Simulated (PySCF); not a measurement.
Isomers C7H5N:

A. 3-ethynylpyridine
B. benzonitrile
C. `C#C/C=C\C=C/C#N`

Spectrum 1. ¹H NMR (500 MHz, computed): δ 8.00 (m, 2H), 7.84 (m, 1H), 7.78 (m, 2H). ¹³C{¹H} NMR (computed): δ 140.0 (CH), 137.7 (CH), 134.5 (CH), 124.5 (C), 117.8 (C).

Spectrum 2. ¹H NMR (500 MHz, computed): δ 7.80 (m, 1H), 7.47 (m, 1H), 6.13 (m, 1H), 5.41 (d, 1H), 3.55 (d, 1H). ¹³C{¹H} NMR (computed): δ 154.3 (CH), 147.3 (CH), 124.8 (CH), 121.2 (C), 106.4 (CH), 102.7 (CH), 84.3 (C).

Spectrum 3. ¹H NMR (500 MHz, computed): δ 9.15 (s, 1H), 8.92 (d, 1H), 8.09 (d, 1H), 7.41 (m, 1H), 2.99 (s, 1H). ¹³C{¹H} NMR (computed): δ 160.6 (CH), 154.8 (CH), 146.8 (CH), 127.6 (CH), 122.9 (C), 91.3 (CH), 86.4 (C).

Calculated, not measured (PySCF): PBE0/pcSseg-1 with gauge-including orbitals, coordinates at the GFN2-xTB level, couplings computed with B3LYP/pcJ-1 (spin–dipole term left out of most H,H and C,H couplings). No relativistic terms, one conformer, one averaged value for each set of equivalent atoms, isolated molecule.

Shifts are taken against calculated references (same method and geometry level): ¹H (σ = 31.72 ppm) and ¹³C (σ = 186.93 ppm) against TMS. Multiplet labels drop J under 1 Hz and among equivalent protons, and merge close values. Unscaled 3J(H,H) run several per cent high. Where no couplings were computed, multiplicities follow the n + 1 count of equivalent neighbours, and m marks all less simple cases (inequivalent or close neighbours, rings, F or P nearby). Shifts are as computed. Against solution values, carbons near 30 ppm lie about +3 ppm off and those near 130 ppm about +5 ppm. Of 1211 compounds with measured shifts, 218 miss one by over three times the rms of a fit or turn the order of signals round; such compounds aren't used in these exercises.

Match each spectrum to its structure.

Results:

1–B, 2–C, 3–A.

- Spectrum 1 (B): 5 ¹³C signals; δC 140.0 is an aromatic CH; δC 137.7 is an aromatic CH.
- Spectrum 2 (C): 7 ¹³C signals; δC 154.3 is an alkene CH; δC 147.3 is an alkene CH.
- Spectrum 3 (A): 7 ¹³C signals; δC 160.6 is an aromatic CH next to a ring nitrogen; δC 154.8 is an aromatic CH next to a ring nitrogen.

Wall time of the runs with 13 atoms in the input: PBE0/pcSseg-1 NMR shielding (3 runs), 14 to 20 s each; B3LYP/pcJ-1 indirect spin-spin coupling, 79 s. They ran on one thread of Arm Neoverse V1 (where recorded). The times give a sense of scale, and aren't a controlled comparison. Some hosts were shared with other jobs, which can slow a run.
